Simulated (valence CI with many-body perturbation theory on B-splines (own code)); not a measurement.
## Sensitivity of CI+MBPT for No38+

Computed by relativistic CI+MBPT: four valence electrons over a frozen Dirac-Fock core [Kr] 4d10 4f14, radial functions for each j: 6 s, 6 p, 5 d, 3 f, 1 g, with the one-electron correlation potential Σ1, the two-electron term Σ2, the three-electron term Σ3, Breit, model QED; selected CI, second order for the rest, scaled by the run's own slope (own B-spline code, finite nucleus).

The last digits are not significant, and no measured levels were compared; by estimate large intervals hold to a few tenths of a per cent, small ones and those within an open d or f shell to about a per cent. The list stops below the first excitations out of the core.

The reference run has the lowest level (5s^2 5p1/2^2) J=0 and an ionisation energy of 1521.29 eV. Its largest variational space holds 6357 state functions.

Levels are named by their leading jj configuration (3d3/2^4 stands for four electrons in 3d with j = 3/2), which in mixed levels can hold well under half, so a name can repeat and another be missing.

Changed runs:
A. correlating orbitals by l 3 3 3 2 1 → 5 4 4 2 0
B. core polarisation of operators on → off
C. scale of Σ1 1 → 0; scale of Σ2 1 → 0; three-electron term on → off
D. correlating orbitals by l 3 3 3 2 1 → 0 0 0 0 0 (bad on purpose)

Excitation energies of the reference run in cm⁻¹, and shifts in cm⁻¹:

| Level | Reference | A | B | C | D |
| --- | --- | --- | --- | --- | --- |
| (5s^2 5p1/2 5p3/2) J=1 | 1118030 | -147 | 0 | -11725 | -523 |
| (5s^2 5p1/2 5p3/2) J=2 | 1143030 | +96 | 0 | -10910 | -157 |
| (5s 5p1/2^2 5p3/2) J=2 | 1832160 | +3.4 | 0 | -13582 | -457 |
| (5s 5p1/2^2 5p3/2) J=1 | 1915270 | +272 | 0 | -5631 | +46 |
| Ionisation energy (eV) | 1521.29 | -0.047 | 0 | -4.22 | -0.17 |

No effect on these energies: B.

Time and hardware: 5 timed runs behind this needed 29 to 37 s of wall time each (median 36 s), on one thread of AMD EPYC 9R45 (Zen 5). The hosts were shared with other jobs.
